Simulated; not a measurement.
Geometry optimisation, RKS B3LYP-D4/def2-SVP.

Input file:

```yaml
crystal:
  periodic: [false, false, false]
  atoms:
    - { symbol: Sn, position_ang: [-1.093881, -0.032558, 0.432439] }
    - { symbol: H, position_ang: [1.559749, 0.075582, 1.695269] }
    - { symbol: C, position_ang: [2.233144, 0.045514, 0.817742] }
    - { symbol: H, position_ang: [2.114817, -0.909935, 0.288698] }
    - { symbol: H, position_ang: [2.003501, 0.877418, 0.137916] }
    - { symbol: H, position_ang: [3.26631, 0.142899, 1.181133] }
    - { symbol: Cl, position_ang: [-0.674543, 1.73853, -1.153175] }
    - { symbol: Cl, position_ang: [-0.604298, -1.93745, -0.965322] }
basis:
  gaussian: { orbitals: def2-SVP }
hamiltonian:
  xc: b3lyp
  dispersion: d4
relax:
  f_tol: 0.03
  max_steps: 50
```

Command:

```bash
$ dft run input.yaml --threads 2 --pin off --max-ram 3072MiB --backend cpu --events-out ev --progress --plain --runs-dir out
```

Q: Where does it end, and by what steps?

A: It converged. The force dipped under the threshold on the way, but the program's further checks kept it going. After 7 steps the energy has fallen by 0.004 eV; H2 moved furthest, 0.24 Å.

| step | energy less start (eV) | largest force component (eV/Å) | accepted |
| --- | --- | --- | --- |
| 0 | 0.0000 | 0.076 | yes |
| 1 | 0.0004 | 0.152 | no |
| 2 | -0.0009 | 0.148 | yes |
| 3 | -0.0029 | 0.049 | yes |
| 4 | -0.0032 | 0.064 | yes |
| 5 | -0.0035 | 0.038 | yes |
| 6 | -0.0037 | 0.014 | yes |
| 7 | -0.0038 | 0.023 | yes |

```xyz
8
Properties=species:S:1:pos:R:3
Sn -1.123 -0.047 0.355
H 1.747 0.096 1.851
C 2.239 0.057 0.866
H 1.974 -0.875 0.345
H 1.938 0.920 0.256
H 3.328 0.086 1.020
Cl -0.691 1.720 -1.231
Cl -0.608 -1.957 -1.026
```

The run took 34 s on 2 threads of Intel(R) Xeon(R) Platinum 8375C CPU @ 2.90GHz (Ice Lake), with other jobs on the host, peak memory 0.24 GiB.
